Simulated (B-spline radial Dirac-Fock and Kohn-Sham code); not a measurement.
In the model described below, an N3 (4p3/2) vacancy in the free protactinium atom, [Rn] 5f2 6d1 7s2, lives for 0.068 fs, which corresponds to a natural width of 9.64 eV. Out of 1000 such holes, about 0.56 decay by emitting a photon, 948 by a Coster-Kronig transition that moves the hole within the N shell, and the rest by ordinary Auger emission. The strongest X-ray line is N3-O1 at 699.3 eV, with 36 % of the radiative rate. The strongest electron group is N3-N5O5 near 185 eV, with 15 % of the non-radiative rate. The Coster-Kronig yields by final subshell (the deeper hole where both stay in the shell) are N4 0.114, N5 0.612, N6 0.090, N7 0.132. The recommended width for the element is 7.75 eV (Campbell and Papp 2001). Independent-particle models tend to overestimate Coster-Kronig rates.

Model: independent-particle radiative and Coulomb Auger rates from relativistic LDA hole-state orbitals, with Dirac-Fock energies. Program: a B-spline atomic structure program.

Values without a named source are computed, but for edge energies of neutral atoms, which are taken from tables.
